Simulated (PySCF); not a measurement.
# Radial density of No⁸⁰⁺ (nobelium, charge +80)

UHF, [Ar] 3d4, high-spin 5D determinant. Calculation: PySCF 2.14, in an even-tempered Gaussian basis (16 s from 30 bohr⁻², ratio 2.5; 10 p from 38 bohr⁻², ratio 2.5; 7 d from 38 bohr⁻², ratio 2.5; 4 f from 140 bohr⁻², ratio 2.7; 3 g from 210 bohr⁻², ratio 2.7); the non-relativistic Hamiltonian (point nucleus).

| r (bohr) | 4πr²ρ (e/bohr) | 4πr²(ρα − ρβ) |
| --- | --- | --- |
| 0.000242 | 0.5380 | 0.0000 |
| 0.000408 | 1.471 | 0.0000 |
| 0.000686 | 3.934 | -0.0001 |
| 0.00115 | 10.12 | -0.0002 |
| 0.00194 | 24.38 | -0.0004 |
| 0.00326 | 52.72 | -0.0008 |
| 0.00549 | 95.18 | -0.0012 |
| 0.00923 | 129.4 | 0.0044 |
| 0.0155 | 125.6 | 0.1001 |
| 0.0261 | 135.2 | 1.1819 |
| 0.0439 | 174.5 | 8.6366 |
| 0.0739 | 109.0 | 30.3305 |
| 0.124 | 110.3 | 32.2671 |
| 0.209 | 25.13 | 4.6702 |
| 0.352 | 0.2668 | 0.0429 |

A non-relativistic calculation at this Z misses sizeable relativistic shifts. Spin-orbit coupling is strong in this species (close to jj coupling), so the high-spin LS determinant is a model state, not a physical level.
